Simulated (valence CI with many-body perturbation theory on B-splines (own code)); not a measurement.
**Hyperfine factors and g values of Ds⁴⁵⁺**

Computed by relativistic CI+MBPT: five valence electrons over a frozen Dirac-Fock core [Kr] 4d10 4f14, radial functions for each j: 11 s, 11 p, 10 d, 8 f, 5 g, 2 h, with the one-electron correlation potential Σ1 (screened to all orders), the two-electron term Σ2, the three-electron term Σ3, Breit, model QED; selected single and double excitations, second order for the rest, scaled by the run's own slope (own B-spline code, finite nucleus).

No measured spectrum was set against this ion. As an estimate, large intervals hold to a few tenths of a per cent, small ones and those within an open d or f shell to about a per cent. The list stops below the first excitations out of the core. The start configuration was taken from a lighter ion of the sequence.

A/g_I is the dipole constant over the nuclear g factor μ/I (μ in nuclear magnetons, uniformly magnetised nucleus), B/Q the quadrupole constant per barn. Both hold the static response of the core; the bare values leave it out. Large factors of s and p1/2 electrons are usually good to 5 to 10 %; those of open d and f shells near neutrality can be off by tens of per cent, and small factors of p3/2, d and f electrons come from cancelling terms and can be off by a factor of two or in sign, in half-filled shells by more. B is blank for J = 1/2, where it vanishes, and for nearly pure S terms. Energies count from the lowest level.

Levels are named by their leading jj configuration (3d3/2^4 stands for four electrons in 3d with j = 3/2), which in mixed levels can hold well under half, so a name can repeat and another be missing.

```
                     Level  E (cm⁻¹)      g  A/g_I (MHz)  A/g_I bare  B/Q (MHz/b)  B/Q bare
(5s^2 5p1/2^2 5p3/2) J=3/2         0  1.339        71200       65900       177000    170000
(5s^2 5p1/2^2 5d3/2) J=3/2   1315300  0.789        38900       36700        33300     30300
(5s^2 5p1/2^2 5d5/2) J=5/2   1687200  1.200        13100       12400        22000     18900
(5s^2 5p1/2 5p3/2^2) J=3/2   1866600  1.463      -344000     -336000        11400     10900
(5s^2 5p1/2 5p3/2^2) J=5/2   1900900  1.195       488000      469000          287       327
(5s^2 5p1/2 5p3/2^2) J=1/2   1949000  0.658      2150000     2080000                       
(5s 5p1/2^2 5p3/2^2) J=5/2   2739500  1.468      1090000     1050000        31000     29900
(5s 5p1/2^2 5p3/2^2) J=1/2   2842700  2.031      5110000     4930000                       
(5s 5p1/2^2 5p3/2^2) J=3/2   2849700  1.187      -921000     -894000       -22700    -21900
```

Run time: the run behind this needed 2.3 min of wall time on one thread of Arm Neoverse V1. The host was shared, so the time is rough.
